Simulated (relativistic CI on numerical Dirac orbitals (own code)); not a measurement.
## Electric-dipole transitions in Md74+

These numbers are calculated, not measured: Dirac-Coulomb-Breit CI, separate exchange-only KLI orbitals for each configuration, QED by a radiative potential, unscaled Slater integrals (own radial code, finite nucleus).

CI space (outside the closed core [Ne]): 3s2 3p6 3d9, 3s2 3p5 3d10, 3s 3p6 3d10, 3s2 3p6 3d8 4s, 3s2 3p6 3d8 4p, 3s2 3p4 3d10 4s, 3s2 3p6 3d8 4d, 3s2 3p5 3d9 4s, 3s2 3p6 3d8 4f, 3s2 3p4 3d10 4p, 3s2 3p6 3d7 4s2, 3s2 3p4 3d10 4d, 3s2 3p5 3d9 4p, 3s 3p5 3d10 4s, 3s2 3p6 3d7 4s 4p, 3s2 3p5 3d9 4d, 3s 3p5 3d10 4p, 3s2 3p6 3d8 5s, 3s2 3p6 3d7 4s 4d, 3s2 3p6 3d7 4p2, 3s2 3p5 3d9 4f, 3s 3p6 3d9 4s, 3s2 3p5 3d8 4s2, 3s2 3p6 3d8 5p, 3s 3p5 3d10 4d, 3s2 3p6 3d7 4p 4d, 3s2 3p6 3d8 5d, 3s2 3p5 3d8 4s 4p, 3p6 3d10 4s, 3s2 3p6 3d8 5f, 3s 3p6 3d9 4p, 3s2 3p6 3d8 5g, 3s2 3p6 3d7 4d2, 3s2 3p5 3d8 4s 4d, 3s2 3p5 3d8 4p2, 3p6 3d10 4p. Levels of other configurations are missing.

| λ vac (nm) | Lower | Upper | A (s⁻¹) | E lower (eV) | E upper (eV) |
| --- | --- | --- | --- | --- | --- |
| 0.23343 | 3s2 3p6 3d9 2D_5/2 [1] | 3s2 3p5 3d9 4d 2F°_7/2 [307] | 2.39e+14 | 0.00 | 5311.44 |
| 0.23351 | 3s2 3p6 3d9 2D_5/2 [1] | 3s2 3p5 3d9 4d 2D°_5/2 [306] | 2.66e+14 | 0.00 | 5309.64 |
| 0.23387 | 3s2 3p6 3d9 2D_3/2 [2] | 3s2 3p5 3d9 4d 2D°_3/2 [372] | 4.35e+14 | 294.34 | 5595.68 |
| 0.23395 | 3s2 3p6 3d9 2D_3/2 [2] | 3s2 3p5 3d9 4d 2F°_5/2 [370] | 3.78e+14 | 294.34 | 5593.91 |
| 0.23466 | 3s2 3p6 3d9 2D_5/2 [1] | 3s2 3p5 3d9 4d 2F°_7/2 [295] | 1.77e+14 | 0.00 | 5283.65 |
| 0.23537 | 3s2 3p6 3d9 2D_5/2 [1] | 3s2 3p5 3d9 4d 2D°_5/2 [281] | 2.57e+14 | 0.00 | 5267.70 |
| 0.24792 | 3s2 3p6 3d9 2D_3/2 [2] | 3s2 3p6 3d8 4f 2F°_5/2 [301] | 8.07e+14 | 294.34 | 5295.36 |
| 0.24845 | 3s2 3p6 3d9 2D_5/2 [1] | 3s2 3p6 3d8 4f 2D°_5/2 [227] | 1.40e+15 | 0.00 | 4990.31 |
| 0.24853 | 3s2 3p6 3d9 2D_5/2 [1] | 3s2 3p6 3d8 4f 2F°_7/2 [225] | 1.37e+15 | 0.00 | 4988.64 |
| 0.24873 | 3s2 3p6 3d9 2D_5/2 [1] | 3s2 3p6 3d8 4f 2P°_3/2 [221] | 1.25e+15 | 0.00 | 4984.61 |
| 0.24895 | 3s2 3p6 3d9 2D_3/2 [2] | 3s2 3p6 3d8 4f 2D°_3/2 [287] | 1.12e+15 | 294.34 | 5274.55 |
| 0.24900 | 3s2 3p6 3d9 2D_3/2 [2] | 3s2 3p6 3d8 4f 2F°_5/2 [286] | 7.11e+14 | 294.34 | 5273.65 |
| 0.26155 | 3s2 3p6 3d9 2D_3/2 [2] | 3s2 3p6 3d8 4f 2P°_1/2 [246] | 1.60e+15 | 294.34 | 5034.70 |
| 0.26156 | 3s2 3p6 3d9 2D_5/2 [1] | 3s2 3p6 3d8 4f 2F°_7/2 [177] | 5.26e+14 | 0.00 | 4740.15 |
| 0.26163 | 3s2 3p6 3d9 2D_3/2 [2] | 3s2 3p6 3d8 4f 2D°_3/2 [245] | 1.36e+15 | 294.34 | 5033.34 |
| 0.26181 | 3s2 3p6 3d9 2D_3/2 [2] | 3s2 3p6 3d8 4f 2F°_5/2 [244] | 1.21e+15 | 294.34 | 5029.95 |
| 0.26222 | 3s2 3p5 3d10 2P°_3/2 [3] | 3s2 3p5 3d9 4f 2D_5/2 [382] | 1.04e+15 | 882.55 | 5610.87 |
| 0.26232 | 3s2 3p6 3d9 2D_5/2 [1] | 3s2 3p6 3d8 4f 2F°_7/2 [168] | 6.74e+14 | 0.00 | 4726.36 |
| 0.26235 | 3s2 3p6 3d9 2D_5/2 [1] | 3s2 3p6 3d8 4f 2D°_5/2 [167] | 1.03e+15 | 0.00 | 4725.83 |
| 0.26254 | 3s2 3p5 3d10 2P°_3/2 [3] | 3s2 3p5 3d9 4f 2P_3/2 [380] | 1.05e+15 | 882.55 | 5604.98 |
| 0.26327 | 3s2 3p5 3d10 2P°_3/2 [3] | 3s2 3p5 3d9 4f 2P_1/2 [368] | 1.01e+15 | 882.55 | 5591.97 |
| 0.26349 | 3s2 3p6 3d9 2D_5/2 [1] | 3s2 3p6 3d8 4f 2P°_3/2 [154] | 4.18e+14 | 0.00 | 4705.38 |
| 1.3836 | 3s2 3p6 3d8 4s 2F_7/2 [7] | 3s2 3p5 3d9 4s 2D°_5/2 [52] | 1.05e+13 | 3348.88 | 4245.01 |
| 1.3858 | 3s2 3p6 3d8 4s 4F_9/2 [6] | 3s2 3p5 3d9 4s 4D°_7/2 [51] | 8.85e+12 | 3343.94 | 4238.59 |
| 1.5739 | 3s2 3p6 3d8 4p 2G°_9/2 [12] | 3s2 3p6 3d8 4d 2H_11/2 [57] | 9.79e+12 | 3515.23 | 4302.98 |
| 1.6983 | 3s2 3p6 3d8 4s 2D_5/2 [8] | 3s2 3p6 3d8 4p 2F°_7/2 [41] | 7.14e+12 | 3359.17 | 4089.20 |
| 1.6985 | 3s2 3p6 3d8 4s 4F_9/2 [6] | 3s2 3p6 3d8 4p 4F°_9/2 [37] | 4.51e+12 | 3343.94 | 4073.90 |
| 1.7076 | 3s2 3p6 3d8 4s 4F_7/2 [16] | 3s2 3p6 3d8 4p 4G°_9/2 [64] | 8.25e+12 | 3638.06 | 4364.15 |
| 1.7089 | 3s2 3p6 3d8 4s 4F_9/2 [6] | 3s2 3p6 3d8 4p 4G°_11/2 [35] | 8.18e+12 | 3343.94 | 4069.45 |
| 1.7141 | 3s2 3p6 3d8 4s 2G_9/2 [20] | 3s2 3p6 3d8 4p 2H°_11/2 [73] | 8.14e+12 | 3658.70 | 4382.00 |

Terms are leading LS components. Brackets give the number of a level in order of energy, since labels repeat. The list gives strong lines, with weight on those to low levels, without lines whose two gauges differ by over a factor of 2.5, among the lowest 400 of 5278 levels, so that lines to higher ones, which can be the strongest, are missing. Levels whose partners in the same complex of configurations lie outside the list can be far off, and so can their lines. Rates are taken at the computed energies, electric ones in the length gauge.

At this charge energies of transitions that change n are usually good to better than 1 %, and those within a shell (Δn = 0) to a few per cent.

LS names give the leading component of a level, which can be under half, so a name can repeat, a term be missing and a line seem to break the LS rules.

The run behind this took 6.1 s (wall time) on one thread (processor not recorded).
